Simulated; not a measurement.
Reactions of CH₈GaNSi, SMILES `[NH2][GaH][CH2][SiH3]`.

Program: an electronic-structure code. Geometries: PBE0-D4/def2-TZVP. ΔE: electronic, gas phase. CCSD(T)/CBS adds triple-zeta CCSD(T) − MP2 to the extrapolated MP2 energy (def2 sets, frozen cores). This one scheme is used for every species. def2 core potentials past Kr. For Ga, Ge, Se, Te outer-core shells are correlated without core-valence functions, which leaves a few kJ/mol of doubt a bond. Scalar relativity is left out up to krypton. Each species was taken in one conformer, which may not be the lowest.

Problem. Order these by ΔE at CCSD(T)/CBS, lowest first. (Estimate.)
A. `[NH2][GaH][CH2][SiH3]` + `F[CH]1[O][GeH2]1` → `[SiH3][CH]1[O][GeH2]1` + `[NH2][GaH][CH2]F`
B. `[NH2][GaH][CH2][SiH3]` → `CN[SiH2][GaH2]`
C. `[NH2][GaH][CH2][SiH3]` + `OBF` → `FBOC[SiH3]` + `[NH2][GaH2]`
D. `[NH2][GaH][CH2][SiH3]` + H₂ → `[NH2][GaH2]` + `C[SiH3]`
E. `[NH2][GaH][CH2][SiH3]` + `C=C[Si](N)(O)F` → `C=C[Si](N)(F)O[SiH3]` + `[CH3][GaH][NH2]`
F. `[NH2][GaH][CH2][SiH3]` + `FC(S)=[Se]` → `[SiH3]C(S)=[Se]` + `[NH2][GaH][CH2]F`
G. `[NH2][GaH][CH2][SiH3]` → `C[SiH](N)[GaH2]`
H. `[NH2][GaH][CH2][SiH3]` + `[SiH3][TeH]` → `[SiH3]C[Te][SiH3]` + `[NH2][GaH2]`

Solution. E (-94.0 kJ/mol), D (-13.0 kJ/mol), G (+11.2 kJ/mol), H (+36.7 kJ/mol), F (+49.8 kJ/mol), A (+69.5 kJ/mol), B (+92.8 kJ/mol), C (+119.8 kJ/mol).

Largest T1 diagnostic: 0.016, for `[SiH3]C(S)=[Se]`.

Wall-clock times of runs on species here: PBE0-D4/def2-TZVP vibrational analysis (14 runs), 0.15 s to 3.8 min each. They ran on 2 to 4 threads of various AMD EPYC and Arm Neoverse processors (where recorded), plus one NVIDIA H100 GPU for one of the runs. Some shared hosts and GPUs; development build.
